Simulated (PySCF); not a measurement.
Caution: the restricted solution is unstable towards spin-unrestricted or complex orbitals, so a lower solution exists and this singlet may not be the ground state. This singlet lies 0.26 eV below the relaxed triplet at the level frozen-core fic-MRCISD+Q@CASSCF(2e,2o)/cc-pVTZ.

B3LYP has the VWN-RPA correlation part, as in Gaussian. 

The numbers are results of B3LYP-D3(BJ)/def2-TZVP (PySCF 2.14.0), not measurements.

```python
import json, numpy as np
from pyscf import gto, dft
from fastk import lowrank_exchange
atoms = """
C      2.587308     0.150419    -0.239111
N      1.462838    -0.210967    -0.088392
C      0.282758    -0.745995     0.161866
C     -0.849828     0.088528    -0.286747
H     -0.639049     1.148490    -0.456190
H     -1.719495    -0.062908     0.352322
H     -1.124537    -0.367570    -1.252874
"""
def scf(charge, spin, dm0=None):
    mol = gto.M(atom=atoms, basis='def2-tzvp', ecp={}, charge=charge, spin=spin, verbose=4, max_memory=1680)
    mf = dft.KS(mol, xc='b3lyp').density_fit(auxbasis="def2-universal-jkfit")
    mf.disp = 'd3bj'
    mf.grids.level = 3
    mf.conv_tol = 1e-8
    mf.max_cycle = 60
    mf.kernel(dm0)
    if not mf.converged:
        mf = mf.newton().run(mf.mo_coeff, mf.mo_occ).undo_soscf()
    return mf
mf = scf(0, 0)
lowrank_exchange(mf)  # same exchange matrices as the stock routine, built faster for response steps
e, occ = np.ravel(mf.mo_energy), np.ravel(mf.mo_occ)
ev = 27.211386245988
occupied, empty = np.sort(e[occ > 0]) * ev, np.sort(e[occ == 0]) * ev
print("highest occupied levels (eV):", np.round(occupied[-6:], 3))
print("lowest empty levels (eV):", np.round(empty[:6], 3))
res = dict(converged=bool(mf.converged), energy=mf.e_tot, dispersion=float(mf.get_dispersion()) if mf.do_disp() else 0.0, nlc=bool(mf.do_nlc()), nao=mf.mol.nao, cycles=mf.cycles,
           occupied=occupied[-8:].tolist(), empty=empty[:8].tolist(), dipole=mf.dip_moment().tolist(), s2=float(mf.spin_square()[0]),
           mulliken=mf.mulliken_pop(verbose=3)[1].tolist(), meta_lowdin=mf.mulliken_meta(verbose=3)[1].tolist())
mf.grids = dft.gen_grid.Grids(mf.mol).set(level=1).build()  # coarser grid for the response steps
res["stable_to_uks"] = bool(mf.stability(internal=False, external=True, return_status=True)[3])
json.dump(res, open("result.json", "w"))
```

Output (fastk is a local helper that only speeds up exchange builds; the second block of atomic charges is the meta-Löwdin one):

```
nuclear repulsion = 91.5480259541347
number of shells = 56
number of NR pGTOs = 208
number of NR cGTOs = 142
basis = def2-tzvp
ecp = {}

******** <class 'pyscf.df.df_jk.DFRKS'> ********
method = DFRKS
initial guess = minao
damping factor = 0
level_shift factor = 0
DIIS = <class 'pyscf.scf.diis.CDIIS'>
diis_start_cycle = 1
diis_space = 8
diis_damp = 0
SCF conv_tol = 1e-08
SCF conv_tol_grad = None
SCF max_cycles = 60
direct_scf = False
XC library pyscf.dft.libxc version 7.1.2
    S. Lehtola, C. Steigemann, M. J. T. Oliveira, and M. A. L. Marques,  SoftwareX 7, 1–5 (2018)
XC functionals = b3lyp
    P. J. Stephens, F. J. Devlin, C. F. Chabalowski, and M. J. Frisch,  J. Phys. Chem. 98, 11623 (1994)
radial grids:
    Treutler-Ahlrichs [JCP 102, 346 (1995); DOI:10.1063/1.469408] (M4) radial grids

becke partition: Becke, JCP 88, 2547 (1988); DOI:10.1063/1.454033
grids dens level: 3
symmetrized grids: False
small_rho_cutoff = 0
Initial guess from minao.
tot grids = 85680
******** <class 'pyscf.df.df.DF'> ********
auxbasis = def2-universal-jkfit
Calc dispersion correction with DFTD3.
Parameters: xc=b3lyp, version=d3bj, atm=False
init E= -171.188431630552
  HOMO = -0.235846982707933  LUMO = -0.161806008687883  gap/eV = 2.01476
cycle= 1 E= -170.765672918245  delta_E= 0.423  |g|= 0.291  |ddm|= 2.14
  HOMO = -0.242881402596481  LUMO = -0.136667878489263  gap/eV = 2.89022
cycle= 2 E= -170.765289961646  delta_E= 0.000383  |g|= 0.289  |ddm|= 0.49
  HOMO = -0.240723855720532  LUMO = -0.134712422071871  gap/eV = 2.88472
cycle= 3 E= -170.784076532951  delta_E= -0.0188  |g|= 0.0565  |ddm|= 0.196
  HOMO = -0.250292421756647  LUMO = -0.138903211397611  gap/eV = 3.03105
cycle= 4 E= -170.784432056251  delta_E= -0.000356  |g|= 0.0426  |ddm|= 0.0857
  HOMO = -0.247793195092939  LUMO = -0.13724121137237  gap/eV = 3.00827
cycle= 5 E= -170.784884649454  delta_E= -0.000453  |g|= 0.00843  |ddm|= 0.0335
  HOMO = -0.246992497909361  LUMO = -0.136521554382831  gap/eV = 3.00607
cycle= 6 E= -170.784900817644  delta_E= -1.62e-05  |g|= 0.00224  |ddm|= 0.00981
  HOMO = -0.247200575687536  LUMO = -0.136676055617272  gap/eV = 3.00753
cycle= 7 E= -170.784901745031  delta_E= -9.27e-07  |g|= 0.000955  |ddm|= 0.00201
  HOMO = -0.247217636365555  LUMO = -0.136710700951028  gap/eV = 3.00705
cycle= 8 E= -170.784901948572  delta_E= -2.04e-07  |g|= 0.00012  |ddm|= 0.000685
  HOMO = -0.247209220887278  LUMO = -0.136692499749223  gap/eV = 3.00731
cycle= 9 E= -170.784901952999  delta_E= -4.43e-09  |g|= 3.14e-05  |ddm|= 0.000161
  HOMO = -0.247213445247191  LUMO = -0.136697902464491  gap/eV = 3.00728
Extra cycle  E= -170.784901952875  delta_E= 1.24e-10  |g|= 3.92e-05  |ddm|= 8.3e-05
converged SCF energy = -170.784901952875
highest occupied levels (eV): [-12.899 -12.841 -11.327 -10.896  -9.262  -6.727]
lowest empty levels (eV): [-3.72  -0.117  0.881  1.038  2.317  2.413]
Calc dispersion correction with DFTD3.
Parameters: xc=b3lyp, version=d3bj, atm=False
Dipole moment(X, Y, Z, Debye): -2.97693,  0.88859, -0.68729
 ** Mulliken atomic charges  **
charge of    0C =     -0.18619
charge of    1N =      0.10673
charge of    2C =     -0.08610
charge of    3C =     -0.24575
charge of    4H =      0.11540
charge of    5H =      0.14523
charge of    6H =      0.15069
 ** Mulliken atomic charges  **
charge of    0C =     -0.06663
charge of    1N =     -0.02447
charge of    2C =     -0.00774
charge of    3C =     -0.33663
charge of    4H =      0.11490
charge of    5H =      0.15005
charge of    6H =      0.17053
tot grids = 28080
rhf_real2complex: lowest eigs of H = [0.04257376 0.1449209  0.19668357]
<class 'pyscf.df.df_jk.DFRKS'> wavefunction is stable in the real -> complex stability analysis
rhf_external: lowest eigs of H = [-0.01121377  0.08444899  0.13076157]
<class 'pyscf.df.df_jk.DFRKS'> wavefunction has an RHF/RKS -> UHF/UKS instability
```

Cost: very roughly 23 core-seconds.
